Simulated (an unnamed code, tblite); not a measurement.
Forces on TiCp(OEt)3 (C₁₁H₂₀O₃Ti) at its PBE-D4/def2-SVP geometry. Total charge 0; singlet.

The xTB rows come from tblite. Single mean-field runs in def2-TZVP are fitted with def2-universal-jkfit.

GFN2-xTB (tblite), largest force 0.85 eV/Å:

```xyz
35
positions Å, forces eV/Å
Ti   -0.047    0.477   -0.069   -0.164   -0.805   -0.209
C     0.632    2.772   -0.358   -0.170   -0.603    0.171
C     1.759    2.039    0.116   -0.496   -0.368    0.096
C     1.466    1.591    1.440   -0.375   -0.054   -0.396
C     0.157    2.033    1.776   -0.003   -0.217   -0.582
C    -0.362    2.756    0.658    0.210   -0.544   -0.001
H     0.522    3.201   -1.361    0.150    0.099    0.452
H     2.678    1.840   -0.448   -0.251    0.317    0.312
H     2.125    0.987    2.076   -0.162    0.498   -0.145
H    -0.375    1.823    2.713    0.326    0.292   -0.303
H    -1.362    3.202    0.586    0.532    0.058    0.114
O    -0.020    0.451   -1.899   -0.466   -0.352    0.606
C    -0.731   -0.430   -2.741   -0.060    0.503    0.248
C     0.016   -1.743   -2.959    0.334   -0.610   -0.162
H    -1.741   -0.638   -2.309    0.294    0.029    0.009
H    -0.897    0.079   -3.720    0.190   -0.127    0.260
H    -0.545   -2.405   -3.650    0.294    0.415    0.398
H     1.019   -1.555   -3.393   -0.568   -0.021    0.221
H     0.151   -2.274   -1.995   -0.123    0.345   -0.351
O    -1.779    0.158    0.322    0.703    0.321   -0.119
C    -2.940    0.436    1.046    0.239    0.148   -0.446
C    -3.087   -0.494    2.248   -0.143   -0.414    0.606
H    -2.938    1.501    1.387    0.083   -0.327   -0.021
H    -3.821    0.326    0.370    0.249   -0.089    0.182
H    -4.027   -0.282    2.798    0.539   -0.098   -0.349
H    -3.104   -1.552    1.920    0.027    0.603    0.107
H    -2.235   -0.367    2.946   -0.394   -0.033   -0.424
O     0.768   -1.062    0.426   -0.235    0.721   -0.038
C     1.906   -1.755    0.843   -0.426    0.050    0.185
C     3.013   -1.750   -0.209    0.559   -0.004   -0.496
H     2.292   -1.317    1.799   -0.089   -0.061   -0.322
H     1.615   -2.807    1.082    0.068    0.279   -0.184
H     3.893   -2.328    0.143   -0.549    0.324   -0.165
H     2.656   -2.199   -1.158    0.137    0.242    0.583
H     3.343   -0.713   -0.428   -0.258   -0.520    0.160
```

PBE-D4/def2-TZVP (unnamed code), largest force 0.48 eV/Å:

```
Ti 0.115 0.254 0.165
C -0.006 0.021 -0.046
C 0.060 0.026 -0.016
C 0.031 0.017 0.047
C -0.004 -0.006 0.044
C -0.020 0.065 0.005
H 0.031 -0.146 0.310
H -0.292 0.052 0.174
H -0.210 0.177 -0.205
H 0.157 0.049 -0.299
H 0.308 -0.148 0.020
O 0.066 0.095 -0.289
C -0.383 -0.113 -0.271
C 0.159 -0.184 0.003
H 0.268 0.047 -0.112
H 0.071 -0.114 0.260
H 0.123 0.184 0.176
H -0.268 -0.043 0.104
H -0.043 0.121 -0.263
O -0.220 -0.099 0.035
C -0.385 0.247 0.053
C 0.025 -0.180 0.184
H 0.032 -0.273 -0.084
H 0.238 0.008 0.155
H 0.235 -0.036 -0.155
H -0.003 0.282 0.081
H -0.224 -0.026 -0.182
O 0.069 -0.236 0.077
C 0.222 -0.249 0.331
C 0.146 0.037 -0.220
H -0.115 -0.093 -0.271
H 0.059 0.293 -0.090
H -0.243 0.145 -0.069
H 0.098 0.122 0.280
H -0.097 -0.295 0.071
```

r2SCAN-D4/def2-TZVP (unnamed code), largest force 0.59 eV/Å:

```
Ti 0.054 0.139 0.117
C -0.025 -0.041 0.033
C -0.027 0.006 0.014
C -0.027 0.052 -0.007
C 0.030 -0.032 -0.048
C 0.057 0.015 -0.021
H 0.052 -0.249 0.527
H -0.495 0.096 0.293
H -0.359 0.307 -0.349
H 0.267 0.090 -0.503
H 0.527 -0.250 0.031
O -0.016 -0.044 -0.199
C -0.496 -0.090 -0.305
C 0.223 -0.248 0.006
H 0.480 0.092 -0.185
H 0.122 -0.208 0.472
H 0.231 0.331 0.320
H -0.476 -0.067 0.197
H -0.073 0.239 -0.448
O -0.177 -0.048 0.088
C -0.456 0.332 0.021
C 0.038 -0.251 0.245
H 0.055 -0.489 -0.147
H 0.432 0.019 0.286
H 0.431 -0.071 -0.278
H 0.006 0.509 0.137
H -0.392 -0.048 -0.336
O 0.144 -0.159 0.046
C 0.229 -0.306 0.446
C 0.190 0.049 -0.297
H -0.202 -0.175 -0.474
H 0.104 0.517 -0.155
H -0.432 0.265 -0.133
H 0.157 0.216 0.482
H -0.174 -0.498 0.122
```

Wall times with 35 atoms in the input: PBE-D4/def2-TZVP single point in the unnamed code, 8 s on one NVIDIA H100 GPU, with 2 threads; r2SCAN-D4/def2-TZVP single point in the unnamed code, 11 s on one NVIDIA H100 GPU, with 2 threads. They ran on 2 threads of AMD EPYC 7R13, plus one NVIDIA H100 GPU. Each time covers all that its run computed. The hosts and some GPUs were shared, so the times are rough. The unnamed code was a development build.
